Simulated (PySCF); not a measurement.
Cl₄H₂Si₂, SMILES Cl[SiH2][Si](Cl)(Cl)Cl. Heavy atoms are numbered as in [SiH2:1]([Cl:2])[Si:3]([Cl:4])([Cl:5])[Cl:6]. Hydrogens are named by the atom that carries them.

Coordinates come from a ωB97X-D3(BJ)/def2-SVP optimisation. Other conformers were not sampled.

Computed with HF/def2-TZVP (PySCF).

Atomic charges (e), one atom of each kind:

| atom | meta-Löwdin | IAO | Mulliken | Löwdin |
|---|---|---|---|---|
| Si1 (SiH2) | 0.59 | 0.69 | 0.37 | -0.07 |
| Cl2 | -0.33 | -0.35 | -0.30 | 0.19 |
| Si3 | 0.89 | 0.96 | 0.75 | -0.76 |
| Cl4 | -0.30 | -0.33 | -0.26 | 0.24 |
| H on Si1 | -0.11 | -0.15 | -0.02 | -0.04 |

Computed Mayer and Wiberg (Löwdin basis) orders of the bonds:
| bond | Mayer | Wiberg |
|---|---|---|
| Si1–Cl2 | 1.07 | 1.78 |
| Si1–Si3 | 0.95 | 1.07 |
| Si3–Cl4 | 1.12 | 1.83 |
| Si3–Cl5 | 1.12 | 1.83 |
| Si3–Cl6 | 1.11 | 1.82 |
